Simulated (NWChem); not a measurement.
System: AlNH₄OCl₂; SMILES of its parts N.[Cl][Al]([OH])[Cl]

NWChem input:

```
start job
memory heap 200 mb stack 900 mb global 1100 mb
geometry units angstroms
  Al    -0.183357     0.242600    -0.115981
  Cl     1.807331     0.677538     0.155669
  Cl    -1.106523    -1.015187     1.222595
  O     -1.118417     1.386796    -0.853510
  H     -1.642036     2.130289    -1.103099
  N     -0.024454    -1.072985    -1.768400
  H     -0.952687    -1.374952    -2.048334
  H      0.529114    -1.896243    -1.550358
  H      0.408358    -0.584289    -2.546689
end
basis spherical
  * library def2-svp
end
dft
  xc pbe0
  iterations 150
end
driver
  maxiter 120
end
task dft optimize
task dft freq
```

Output (shortened):

```
             Northwest Computational Chemistry Package (NWChem) 7.3.0
             --------------------------------------------------------

 C1  symmetry detected

                             Geometry "geometry" -> ""
                             -------------------------

 Output coordinates in angstroms (scale by  1.889725989 to convert to a.u.)

  No.       Tag          Charge          X              Y              Z
 ---- ---------------- ---------- -------------- -------------- --------------
    1 Al                  13.0000    -0.16069980     0.00014008     0.26037668
    2 Cl                  17.0000     0.85738367     1.76758385     0.00454064
    3 Cl                  17.0000     0.85786188    -1.76712885     0.00475598
    4 O                    8.0000    -1.43125238    -0.00023072     1.31544385
    5 H                    1.0000    -2.01805126    -0.00052743     2.05363105
    6 N                    7.0000    -1.30064884    -0.00037601    -1.52484558
    7 H                    1.0000    -1.89179036    -0.82576160    -1.54615123
    8 H                    1.0000    -0.71366076    -0.00407236    -2.35379969
    9 H                    1.0000    -1.89201366     0.82528325    -1.54625125

 Effective nuclear repulsion energy (a.u.)     360.4693219619

                                Z-matrix (autoz)
                                --------

 Units are Angstrom for bonds and degrees for angles

[...]

      ----------------------
      Optimization converged
      ----------------------

  Step       Energy      Delta E   Gmax     Grms     Xrms     Xmax
  ---- ---------------- -------- -------- -------- -------- --------
@   12   -1294.43970886 -1.1D-07  0.00003  0.00001  0.00035  0.00082
                                     ok       ok       ok       ok

                                Z-matrix (autoz)
                                --------

 Units are Angstrom for bonds and degrees for angles

      Type          Name      I     J     K     L     M      Value     Gradient
      ----------- --------  ----- ----- ----- ----- ----- ---------- ----------
    1 Stretch                  1     2                       2.12954   -0.00000
    2 Stretch                  1     3                       2.12955   -0.00000
    3 Stretch                  1     4                       1.71329   -0.00002
    4 Stretch                  1     6                       2.00489   -0.00001
    5 Stretch                  4     5                       0.95770   -0.00001
    6 Stretch                  6     7                       1.02209    0.00001
    7 Stretch                  6     8                       1.02128    0.00000
    8 Stretch                  6     9                       1.02208    0.00001
    9 Bend                     1     4     5               124.34426   -0.00001
   10 Bend                     1     6     7               110.28059   -0.00001
   11 Bend                     1     6     8               112.58771    0.00001
   12 Bend                     1     6     9               110.29252   -0.00001
   13 Bend                     2     1     3               114.62974    0.00001
   14 Bend                     2     1     4               118.53868   -0.00001
   15 Bend                     2     1     6               101.27330   -0.00001
   16 Bend                     3     1     4               118.53708   -0.00001
   17 Bend                     3     1     6               101.27549   -0.00001
   18 Bend                     4     1     6                96.56406    0.00003
   19 Bend                     7     6     8               107.92814    0.00000
   20 Bend                     7     6     9               107.66440    0.00001
   21 Bend                     8     6     9               107.92033   -0.00000
   22 Torsion                  2     1     4     5         -73.37211    0.00000
   23 Torsion                  2     1     6     7         179.89085    0.00000
   24 Torsion                  2     1     6     8          59.28305    0.00000
   25 Torsion                  2     1     6     9         -61.32315    0.00000
   26 Torsion                  3     1     4     5          73.31993   -0.00000
   27 Torsion                  3     1     6     7          61.65787   -0.00000
   28 Torsion                  3     1     6     8         -58.94993   -0.00001
   29 Torsion                  3     1     6     9        -179.55613   -0.00000
   30 Torsion                  4     1     6     7         -59.22508   -0.00000
   31 Torsion                  4     1     6     8        -179.83287   -0.00000
   32 Torsion                  4     1     6     9          59.56092   -0.00000
   33 Torsion                  5     4     1     6         179.97497   -0.00000

                         Geometry "geometry" -> "geometry"
                         ---------------------------------

 Output coordinates in angstroms (scale by  1.889725989 to convert to a.u.)

  No.       Tag          Charge          X              Y              Z
 ---- ---------------- ---------- -------------- -------------- --------------
    1 Al                  13.0000    -0.30346258    -0.00015737     0.21868611
    2 Cl                  17.0000     0.83440356     1.79270329     0.05789810
    3 Cl                  17.0000     0.83617812    -1.79195946     0.05860287
    4 O                    8.0000    -1.69289410    -0.00067207     1.22110239
    5 H                    1.0000    -1.66841592    -0.00084143     2.17849250
    6 N                    7.0000    -1.28293715    -0.00094085    -1.53066469
    7 H                    1.0000    -1.88363067    -0.82497065    -1.59998878
    8 H                    1.0000    -0.65182564    -0.00351709    -2.33360166
    9 H                    1.0000    -1.88028712     0.82526584    -1.60282639

 Effective nuclear repulsion energy (a.u.)     354.7442338554

                Final and change from initial internal coordinates
                --------------------------------------------------

                                Z-matrix (autoz)
                                --------

 Units are Angstrom for bonds and degrees for angles

[...]

 Rotational Constants
 --------------------
 A=   0.082639 cm-1  (  0.118896 K)
 B=   0.056286 cm-1  (  0.080981 K)
 C=   0.047276 cm-1  (  0.068019 K)

 Temperature                      =   298.15K
 frequency scaling parameter      =   1.0000

 Zero-Point correction to Energy  =   35.112 kcal/mol  (  0.055955 au)
 Thermal correction to Energy     =   39.901 kcal/mol  (  0.063587 au)
 Thermal correction to Enthalpy   =   40.494 kcal/mol  (  0.064531 au)

 Total Entropy                    =   87.011 cal/mol-K
   - Translational                =   40.504 cal/mol-K (mol. weight = 130.9485)
   - Rotational                   =   28.373 cal/mol-K (symmetry #  =        1)
   - Vibrational                  =   18.135 cal/mol-K

 Cv (constant volume heat capacity) =   24.493 cal/mol-K
   - Translational                  =    2.979 cal/mol-K
   - Rotational                     =    2.979 cal/mol-K
   - Vibrational                    =   18.535 cal/mol-K

[normal modes left out]

 ----------------------------------------------------------------------------
 Normal Eigenvalue ||           Projected Infra Red Intensities
  Mode   [cm**-1]  || [atomic units] [(debye/angs)**2] [(KM/mol)] [arbitrary]
 ------ ---------- || -------------- ----------------- ---------- -----------
    1     -134.926 ||    0.000080           0.002         0.078       0.015
    2       -0.000 ||    0.001264           0.029         1.232       0.235
    3       -0.000 ||    0.002913           0.067         2.839       0.542
    4       -0.000 ||    0.002307           0.053         2.249       0.429
    5       -0.000 ||    0.002026           0.047         1.975       0.377
    6        0.000 ||    0.000687           0.016         0.670       0.128
    7        0.000 ||    0.000298           0.007         0.290       0.055
    8      110.033 ||    0.000018           0.000         0.017       0.003
    9      126.686 ||    0.012719           0.293        12.399       2.366
   10      163.667 ||    0.000112           0.003         0.110       0.021
   11      187.909 ||    0.026187           0.604        25.528       4.871
   12      227.078 ||    0.050438           1.164        49.170       9.382
   13      234.828 ||    0.117015           2.700       114.072      21.767
   14      418.558 ||    0.009208           0.212         8.976       1.713
   15      499.283 ||    0.033768           0.779        32.919       6.281
   16      545.886 ||    0.096056           2.216        93.640      17.868
   17      604.656 ||    0.198730           4.585       193.732      36.967
   18      689.572 ||    0.067605           1.560        65.904      12.575
   19      702.507 ||    0.161922           3.736       157.850      30.120
   20      867.670 ||    0.129913           2.997       126.645      24.166
   21     1255.179 ||    0.206879           4.773       201.676      38.483
   22     1609.773 ||    0.026284           0.606        25.623       4.889
   23     1611.379 ||    0.030389           0.701        29.625       5.653
   24     3490.250 ||    0.032493           0.750        31.676       6.044
   25     3612.896 ||    0.069505           1.604        67.757      12.929
   26     3620.648 ||    0.073136           1.687        71.296      13.604
   27     3994.456 ||    0.099544           2.297        97.041      18.517
 ----------------------------------------------------------------------------

 ===============================================================================
      Negative Nuclear Hessian Mode    1  Eigenvalue =   -134.93 cm**(-1)
 -------------------------------------------------------------------------------
   Raw step length:  0.525 angstroms ;  The Raw step for this mode is:
    1 Al                  13.0000    -0.00001064     0.00016272     0.00002827
    2 Cl                  17.0000     0.00317174    -0.00201709    -0.00241945
    3 Cl                  17.0000    -0.00319920    -0.00200262     0.00239290
    4 O                    8.0000     0.00001088     0.00858790     0.00004658
    5 H                    1.0000     0.00004445    -0.00340227     0.00004353
    6 N                    7.0000     0.00005889     0.00004094    -0.00002447
    7 H                    1.0000     0.22392132    -0.15144108    -0.13660559
    8 H                    1.0000     0.00071728     0.30319726    -0.00048454
    9 H                    1.0000    -0.22443626    -0.15010171     0.13681157

  Geometry after  100.0% step for mode  1; Step length =  0.525 angstroms
   Maximum component (any atom: x,y, or z) displacement:  0.573
    1 Al                  13.0000    -0.30347322     0.00000535     0.21871438
    2 Cl                  17.0000     0.83757529     1.79068620     0.05547866
    3 Cl                  17.0000     0.83297892    -1.79396209     0.06099577
    4 O                    8.0000    -1.69288322     0.00791583     1.22114897
    5 H                    1.0000    -1.66837148    -0.00424370     2.17853603
    6 N                    7.0000    -1.28287826    -0.00089992    -1.53068916
    7 H                    1.0000    -1.65970935    -0.97641173    -1.73659436
    8 H                    1.0000    -0.65110836     0.29968017    -2.33408620
    9 H                    1.0000    -2.10472338     0.67516414    -1.46601482

  Geometry after -100.0% step for mode  1; Step length =  0.525 angstroms
   Maximum component (any atom: x,y, or z) displacement:  0.573
    1 Al                  13.0000    -0.30345193    -0.00032008     0.21865784
    2 Cl                  17.0000     0.83123182     1.79472038     0.06031755
    3 Cl                  17.0000     0.83937731    -1.78995684     0.05620997
    4 O                    8.0000    -1.69290499    -0.00925998     1.22105581
    5 H                    1.0000    -1.66846037     0.00256083     2.17844897
    6 N                    7.0000    -1.28299604    -0.00098179    -1.53064022
    7 H                    1.0000    -2.10755199    -0.67352957    -1.46338319
    8 H                    1.0000    -0.65254292    -0.30671436    -2.33311712
    9 H                    1.0000    -1.65585086     0.97536755    -1.73963796

  Geometry after   50.0% step for mode  1; Step length =  0.262 angstroms
   Maximum component (any atom: x,y, or z) displacement:  0.286
    1 Al                  13.0000    -0.30346790    -0.00007601     0.21870025
    2 Cl                  17.0000     0.83598942     1.79169474     0.05668838
    3 Cl                  17.0000     0.83457852    -1.79296077     0.05979932
    4 O                    8.0000    -1.69288866     0.00362188     1.22112568
    5 H                    1.0000    -1.66839370    -0.00254257     2.17851426
    6 N                    7.0000    -1.28290771    -0.00092039    -1.53067693
    7 H                    1.0000    -1.77167001    -0.90069119    -1.66829157
    8 H                    1.0000    -0.65146700     0.14808154    -2.33384393
    9 H                    1.0000    -1.99250525     0.75021499    -1.53442061

  Geometry after  -50.0% step for mode  1; Step length =  0.262 angstroms
   Maximum component (any atom: x,y, or z) displacement:  0.286
    1 Al                  13.0000    -0.30345725    -0.00023872     0.21867198
    2 Cl                  17.0000     0.83281769     1.79371184     0.05910783
    3 Cl                  17.0000     0.83777772    -1.79095815     0.05740642
    4 O                    8.0000    -1.69289955    -0.00496603     1.22107910
    5 H                    1.0000    -1.66843815     0.00085970     2.17847074
    6 N                    7.0000    -1.28296660    -0.00096132    -1.53065246
    7 H                    1.0000    -1.99559133    -0.74925011    -1.53168598
    8 H                    1.0000    -0.65218428    -0.15511573    -2.33335939
    9 H                    1.0000    -1.76806899     0.90031670    -1.67123218

  Geometry after   34.9% step for mode  1; Step length =  0.183 angstroms
   Maximum component (any atom: x,y, or z) displacement:  0.200
    1 Al                  13.0000    -0.30346629    -0.00010057     0.21869598
    2 Cl                  17.0000     0.83551070     1.79199920     0.05705356
    3 Cl                  17.0000     0.83506139    -1.79265851     0.05943814
    4 O                    8.0000    -1.69289031     0.00232566     1.22111865
    5 H                    1.0000    -1.66840041    -0.00202905     2.17850769
    6 N                    7.0000    -1.28291659    -0.00092657    -1.53067324
    7 H                    1.0000    -1.80546765    -0.87783338    -1.64767296
    8 H                    1.0000    -0.65157527     0.10231835    -2.33377079
    9 H                    1.0000    -1.95862989     0.77287064    -1.55507031

  Geometry after  -34.9% step for mode  1; Step length =  0.183 angstroms
   Maximum component (any atom: x,y, or z) displacement:  0.200
    1 Al                  13.0000    -0.30345886    -0.00021416     0.21867624
    2 Cl                  17.0000     0.83329642     1.79340739     0.05874265
    3 Cl                  17.0000     0.83729485    -1.79126042     0.05776759
    4 O                    8.0000    -1.69289790    -0.00366981     1.22108613
    5 H                    1.0000    -1.66843144     0.00034618     2.17847731
    6 N                    7.0000    -1.28295771    -0.00095514    -1.53065615
    7 H                    1.0000    -1.96179369    -0.77210792    -1.55230459
    8 H                    1.0000    -0.65207602    -0.10935254    -2.33343252
    9 H                    1.0000    -1.80194435     0.87766104    -1.65058247

  Geometry after   17.5% step for mode  1; Step length =  0.092 angstroms
   Maximum component (any atom: x,y, or z) displacement:  0.100
    1 Al                  13.0000    -0.30346443    -0.00012897     0.21869105
    2 Cl                  17.0000     0.83495713     1.79235124     0.05747583
    3 Cl                  17.0000     0.83561976    -1.79230899     0.05902051
    4 O                    8.0000    -1.69289221     0.00082679     1.22111052
    5 H                    1.0000    -1.66840817    -0.00143524     2.17850010
    6 N                    7.0000    -1.28292687    -0.00093371    -1.53066896
    7 H                    1.0000    -1.84454916    -0.85140201    -1.62383087
    8 H                    1.0000    -0.65170046     0.04940063    -2.33368623
    9 H                    1.0000    -1.91945850     0.79906824    -1.57894835

  Geometry after  -17.5% step for mode  1; Step length =  0.092 angstroms
   Maximum component (any atom: x,y, or z) displacement:  0.100
    1 Al                  13.0000    -0.30346072    -0.00018577     0.21868118
    2 Cl                  17.0000     0.83384999     1.79305534     0.05832037
    3 Cl                  17.0000     0.83673648    -1.79160994     0.05818523
    4 O                    8.0000    -1.69289600    -0.00217094     1.22109426
    5 H                    1.0000    -1.66842368    -0.00024763     2.17848490
    6 N                    7.0000    -1.28294743    -0.00094800    -1.53066042
    7 H                    1.0000    -1.92271218    -0.79853928    -1.57614669
    8 H                    1.0000    -0.65195083    -0.05643482    -2.33351709
    9 H                    1.0000    -1.84111574     0.85146344    -1.62670443
```

Level: PBE0/def2-SVP. The optimisation ended at a saddle point (imaginary frequency).
